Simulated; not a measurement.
A set of 12 reactions (group exchange), with CCSD(T)/CBS values in kJ/mol:

```json
{"reaction": "`CCCCCCCC` + `CCCC#N` → `CCCCCCCCCC#N` + `CC`", "ΔE": "16.7"}
{"reaction": "`CCB(F)F` + `C=CCCO` → `C=CCB(F)F` + `CCCO`", "ΔE": "0.0"}
{"reaction": "`C#CC[CH2][GeH3]` + `OBF` → `C#CB(O)F` + `C[CH2][GeH3]`", "ΔE": "-58.2"}
{"reaction": "`C[O][Sn]([CH3])([SH])[Cl]` + `F[CH2][AlH2]` → `[CH3][AlH][CH2]F` + `C[O][SnH]([SH])[Cl]`", "ΔE": "2.1"}
{"reaction": "`ClCC(Cl)Cl` + `[CH3][AlH2]` → `[AlH2][CH2]C(Cl)Cl` + `CCl`", "ΔE": "-16.9"}
{"reaction": "`[SeH][SiH]1BS1` + `C=CN=C` → `C=C/N=C\\[SeH]` + `B1[SiH2]S1`", "ΔE": "93.8"}
{"reaction": "`F[CH2][AlH][O][SiH3]` + `F[SiH]1[CH2][GaH]1` → `F[Si@H]1[GaH][C@@H]1[SiH3]` + `[OH][AlH][CH2]F`", "ΔE": "77.8"}
{"reaction": "`[F][AlH][SeH]` + `C=C(S)CF` → `C=C(S)C[SeH]` + `[F][AlH][F]`", "ΔE": "-111.6"}
{"reaction": "`C[O][AlH][CH2]Cl` + `C=CC` → `C/C=C/CCl` + `C[O][AlH2]`", "ΔE": "28.2"}
{"reaction": "`N[SiH2]S[SiH](N)Cl` + `CC=O` → `CC(=O)[SiH2]N` + `N[SiH](S)Cl`", "ΔE": "93.6"}
{"reaction": "`C[Se][SnH3]` + `C=CCC#N` → `C[Se]CC#N` + `C=[CH][SnH3]`", "ΔE": "106.8"}
{"reaction": "`CC(F)[TeH]` + `[InH3]` → `C[CH](F)[InH2]` + H₂Te", "ΔE": "-1.7"}
```

Gas-phase electronic energies from the program, PBE0-D4/def2-TZVP geometries. CCSD(T)/CBS is the MP2 limit (def2-TZVPP, def2-QZVPP) plus CCSD(T) − MP2 in def2-TZVPP, frozen cores. This one scheme is used for every species. Double bonds are as drawn, so ΔE can hold a change between cis and trans. DFT in def2-TZVPP. B3LYP here is the variant with VWN-RPA as its local correlation; programs differ in this. Elements past krypton have def2 core potentials. For Ga, Ge, In, Se, Sn, Te outer-core shells are correlated without core-valence functions, which leaves a few kJ/mol of doubt a bond. Scalar relativity is left out up to krypton. One conformer a species, not always the lowest. Close contacts that the SMILES don't draw, and that count in the energies: Cl···Al 2.53 Å in `[AlH2][CH2]C(Cl)Cl`; Cl···Al 2.55 Å in `C[O][AlH][CH2]Cl`.

Problem. Give the mean, mean absolute and largest difference (level minus CCSD(T)/CBS, kJ/mol) for: PBE-D4, r2SCAN-D4, B3LYP-D4, ωB97X-V, ωB97M-V, r2SCAN, PBE0, HF/def2-TZVPP, SCS-MP2/def2-TZVPP, CCSD(T)/def2-TZVPP, HF/def2-QZVPP, SCS-MP2/def2-QZVPP, MP2/CBS(def2), CCSD/CBS(def2). (An estimate is asked.)

Solution. Computed: 
| level | mean | mean absolute | largest |
| --- | --- | --- | --- |
| PBE-D4 | -2.5 | 4.8 | 13.0 |
| r2SCAN-D4 | -0.4 | 4.7 | 13.3 |
| B3LYP-D4 | -0.4 | 2.4 | -6.8 |
| ωB97X-V | 0.5 | 3.1 | 14.6 |
| ωB97M-V | 0.2 | 2.7 | 11.2 |
| r2SCAN | -0.3 | 5.1 | 14.6 |
| PBE0 | 0.6 | 5.1 | 20.2 |
| HF/def2-TZVPP | 7.3 | 11.5 | 28.9 |
| SCS-MP2/def2-TZVPP | -0.9 | 3.8 | -9.8 |
| CCSD(T)/def2-TZVPP | -1.3 | 1.8 | -10.0 |
| HF/def2-QZVPP | 7.0 | 11.5 | 27.7 |
| SCS-MP2/def2-QZVPP | -0.3 | 3.4 | -8.8 |
| MP2/CBS(def2) | -0.3 | 3.4 | -15.1 |
| CCSD/CBS(def2) | 1.1 | 2.1 | 3.8 |

The largest T1 diagnostic in the set is 0.017, for `B1[SiH2]S1` (customary mark 0.02).

CCSD(T)/CBS is a level of theory with its own doubt, and the functionals carry their triple-zeta basis error, so these figures describe this set and don't rank the functionals.

Wall times of runs on species here (3 to 30 atoms): PBE-D4/def2-TZVPP single point (48 runs), 0.3 to 17 s each on 2 to 6 threads, plus one NVIDIA H100 GPU for 5 of the runs; B3LYP-D4/def2-TZVPP single point (48 runs), 0.35 to 32 s each on 2 to 6 threads, plus one NVIDIA H100 GPU for 5 of the runs; B97M-V/def2-TZVPP single point (34 runs), 0.9 to 17 s each on 2 to 6 threads, plus one NVIDIA H100 GPU for one of the runs; MP2/def2-QZVPP single point (39 runs), 4.1 to 46 s each on 2 to 6 threads, plus one NVIDIA H100 GPU for 5 of the runs; CCSD(T)/def2-QZVPP single point (8 runs), 3 s to 6.2 min each on 2 threads, plus one NVIDIA H100 GPU for 2 of the runs; CCSD(T)/def2-TZVPP single point (48 runs), 0.75 s to 12 min each on 2 to 6 threads, plus one NVIDIA H100 GPU for 6 of the runs. They ran on various AMD EPYC and Arm Neoverse processors (where recorded). Some hosts and some GPUs were shared, and the program was a development build.
